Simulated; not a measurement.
Values are calculated unless marked as measured or tabulated.
Hs V, 104 electrons, occupied as [Rn] 5f14 6d4 (the NIST ground configuration). Code: a radial shooting solver on a logarithmic mesh with Libxc functionals. Model: scalar-relativistic Kohn-Sham, Slater X-alpha with alpha = 0.617, spin-polarised, spherical densities, finite nucleus; open shells are filled with parallel spins first (spin-orbit coupling, left out, can overturn this in heavy ions); Fermi nuclear charge, rms radius 5.97 fm (estimated from 0.836 A^(1/3) + 0.57 fm).

Unscreened Slater integrals over Kohn-Sham orbitals (hartree). They are taken over the spin-up orbitals.

| integral | value |
|---|---|
| F0(6d,6d) | 0.50566 |
| F2(6d,6d) | 0.27440 |
| F4(6d,6d) | 0.18531 |
| F0(6d,5f) | 0.62439 |
| F2(6d,5f) | 0.19175 |
| F4(6d,5f) | 0.096953 |
| G1(6d,5f) | 0.073432 |
| G3(6d,5f) | 0.063610 |
| G5(6d,5f) | 0.050589 |
| F0(6d,6p) | 0.57461 |
| F2(6d,6p) | 0.28541 |
| G1(6d,6p) | 0.31996 |
| G3(6d,6p) | 0.20234 |
| F0(6d,6s) | 0.60446 |
| G2(6d,6s) | 0.15002 |
| F0(5f,5f) | 1.1223 |
| F2(5f,5f) | 0.56781 |
| F4(5f,5f) | 0.37638 |
| F6(5f,5f) | 0.27877 |
| F0(5f,6p) | 0.81567 |
| F2(5f,6p) | 0.33544 |
| G2(5f,6p) | 0.17570 |
| G4(5f,6p) | 0.13705 |
| F0(5f,6s) | 0.95994 |
| G3(5f,6s) | 0.26632 |
| F0(6p,6p) | 0.69982 |
| F2(6p,6p) | 0.38453 |
| F0(6p,6s) | 0.76815 |
| G1(6p,6s) | 0.45654 |
| F0(6s,6s) | 0.87441 |

Derived for the open shells (J is the average intra-shell exchange parameter used in DFT+U). 6d: Racah B = F2/49 - 5 F4/441 = 0.003499 hartree, C = 35 F4/441 = 0.01471 hartree, C/B = 4.20, F4/F2 = 0.675, J = (F2 + F4)/14 = 0.03284 hartree.

Timing: the calculation behind this took 0.54 s (wall time) on one thread (processor not recorded).
